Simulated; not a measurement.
Reaction (ligand exchange at the Si–O bond): `C[SiH2]OC(F)(F)F` + dimethylamine → `C[SiH2]N(C)C` + `OC(F)(F)F`

Calculated with an electronic-structure code (gas phase, PBE0-D4/def2-TZVP geometries, no zero-point term in ΔE). CCSD(T)/CBS is the MP2 limit (def2-TZVPP, def2-QZVPP) plus CCSD(T) − MP2 in def2-TZVPP, frozen cores. Functionals use def2-TZVPP. B3LYP here is the variant with VWN-RPA as its local correlation; programs differ in this. Each species was taken in one conformer, which may not be the lowest.

`C[SiH2]OC(F)(F)F`:

```xyz
12

C    -1.498   -0.941   -0.490
Si   -0.800    0.640    0.176
O     0.784    0.856   -0.359
C     1.882    0.336    0.167
F     2.877    0.376   -0.711
F     1.713   -0.950    0.533
F     2.280    0.995    1.262
H    -1.451   -0.958   -1.581
H    -2.546   -1.039   -0.193
H    -0.950   -1.803   -0.104
H    -0.793    0.661    1.659
H    -1.499    1.828   -0.361
```

`CNC`:

Z-matrix (Å, degrees):
```
C
N 1 1.445
H 1 1.094 2 109.4
H 1 1.092 2 110.0 3 117.9
H 1 1.104 2 114.0 3 -120.2
C 2 1.445 1 112.8 3 65.3
H 2 1.011 1 109.8 3 -171.9
H 6 1.104 2 114.0 1 54.9
H 6 1.094 2 109.4 1 -65.3
H 6 1.092 2 110.0 1 176.8
```

`C[SiH2]N(C)C`:

Z-matrix (Å, degrees):
```
C
Si 1 1.866
H 1 1.092 2 111.2
H 1 1.092 2 112.0 3 121.6
H 1 1.093 2 109.4 3 -119.6
N 2 1.723 1 110.9 3 -54.4
H 2 1.500 1 107.6 3 -179.7
H 2 1.489 1 111.3 3 63.4
C 6 1.442 2 121.4 1 -47.8
C 6 1.442 2 120.5 1 159.2
H 9 1.092 6 110.8 2 28.1
H 9 1.097 6 110.5 2 147.1
H 9 1.101 6 112.7 2 -92.9
H 10 1.092 6 110.4 2 -27.2
H 10 1.101 6 112.8 2 93.6
H 10 1.098 6 110.5 2 -146.3
```

`OC(F)(F)F`:

Z-matrix (Å, degrees):
```
C
F 1 1.340
F 1 1.319 2 108.6
O 1 1.341 2 112.3 3 -120.0
F 1 1.340 2 106.5 3 116.8
H 4 0.964 1 109.1 2 -59.9
```

Task: Is it downhill or uphill in electronic energy at CCSD(T)/CBS, and by how much? (Best estimate.)

Result: The calculation gave: Uphill: ΔE = +0.50 eV.

Task: What do these levels give: PBE0-D4, r2SCAN0-D4, PBE, BLYP, B3LYP, r2SCANh, BHLYP, LC-ωPBE, RPA@PBE/def2-TZVPP, MP2/def2-SVP, MP2/def2-TZVPP, SCS-MP2/def2-TZVPP? (Best estimate.)

Result: the program gave: PBE0-D4 0.45, r2SCAN0-D4 0.50, PBE 0.47, BLYP 0.57, B3LYP 0.57, r2SCANh 0.52, BHLYP 0.59, LC-ωPBE 0.50, RPA@PBE/def2-TZVPP 0.49, MP2/def2-SVP 0.42, MP2/def2-TZVPP 0.45, SCS-MP2/def2-TZVPP 0.50 eV.

Largest T1 diagnostic among the species: 0.011.

The D4 term adds −0.07 eV with B3LYP and −0.04 eV with PBE0; it sums over pairs of atoms, weighted by their polarisabilities, and B3LYP, whose exchange is more repulsive, gets the larger term. At CCSD(T), def2-SVP lies −0.06 eV from the extrapolated value and def2-TZVPP −0.02 eV. Leaving LDA and LC-ωPBE aside and taking each functional with its dispersion term where it has one, the values, not all of them listed here, spread over 0.14 eV, from revPBE-D4 to BHLYP-D4. LDA lies −0.08 eV from PBE without D4.

Wall-clock times of runs on species here (6 to 16 atoms): BHLYP-D4/def2-TZVPP single point (4 runs), 1.7 to 6 s each on 2 threads, plus one NVIDIA H100 GPU for 2 of the runs; PBE0-D4/def2-TZVPP single point (4 runs), 1.6 to 9.5 s each on 2 threads, plus one NVIDIA H100 GPU for 2 of the runs; PBE-D4/def2-TZVPP single point (4 runs), 1.4 to 7 s each on 2 threads, plus one NVIDIA H100 GPU for 2 of the runs; LC-wPBE/def2-TZVPP single point (2 runs), 3.2 to 15 s each on one NVIDIA H100 GPU, with 2 threads; PBE0-D4/def2-TZVP relaxation (4 runs), 12 to 59 s each on 2 threads, plus one NVIDIA H100 GPU for 2 of the runs; PBE0-D4/def2-TZVP vibrational analysis (3 runs), 60 to 93 s each on 2 threads, plus one NVIDIA H100 GPU for one of the runs. The processor was AMD EPYC 7R13 (where recorded). Some hosts and some GPUs were shared with other jobs. The program was a development build.
